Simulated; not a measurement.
Ideal-gas functions of CH$_{4}$AlO$_{2}$, SMILES `C[O][Al][OH]` radical at 600 K and 1 bar, from a frequency run at PBE0-D4/def2-TZVP.

Molar mass 75.02 g/mol, point group Cs (symmetry number 1), electronic degeneracy 2, moments of inertia 14.929, 176.904, 188.672 u Å². Harmonic wavenumbers (cm⁻¹, unscaled): 69, 93, 114, 233, 306, 620, 670, 863, 1182, 1189, 1236, 1485, 1493, 1500, 3007, 3069, 3082, 3952.

Use S(trans) = R[1.5 ln M + 2.5 ln T − 1.1517]; rotational temperatures θ = 24.2544 K / I; S(rot) = R[ln(√π/σ · √(T³/θAθBθC)) + 1.5]; for each mode x = 1.438777 ν̃/T, S = R[x/(eˣ − 1) − ln(1 − e⁻ˣ)] and H = RT x/(eˣ − 1); 1 cm⁻¹ = 0.0119627 kJ/mol; R = 8.31446 J/(mol·K).

By hand: the entropy, in J/(mol·K).

Translation 177.2. Rotation: θ = 1.6247, 0.1371, 0.1286 K, giving 111.8. Vibration, mode by mode: 23.28, 20.81, 19.12, 13.26, 11.07, 5.74, 5.21, 3.61, 1.97, 1.95, 1.78, 1.11, 1.09, 1.07, 0.05, 0.04, 0.04, 0.01, in all 111.2. Electronic 5.8. Sum 406.0 J/(mol·K).

By hand: H − E and G − E in kJ/mol, counted from the electronic energy.

Zero-point energy ½ × 24163 × 0.0119627 = 144.5; thermal vibration 30.3; translation, rotation and pV give 4 RT = 20.0. H − E = 194.8 kJ/mol, and G − E = 194.8 − 600 × 406.0/1000 = -48.8 kJ/mol.

Vibration gives 27 % of the entropy, 63.2 J/(mol·K) of it from the modes under 150 cm⁻¹: soft modes count most, and the harmonic formula is weakest for them. The sum counts one conformer and one mirror image; others add a mixing term.

Wall-clock times of runs on this molecule (8 atoms): PBE0-D4/def2-TZVP relaxation, 11 s; PBE0-D4/def2-TZVP vibrational analysis, 34 s. They ran on 4 threads (processor not recorded). The program was a development build.
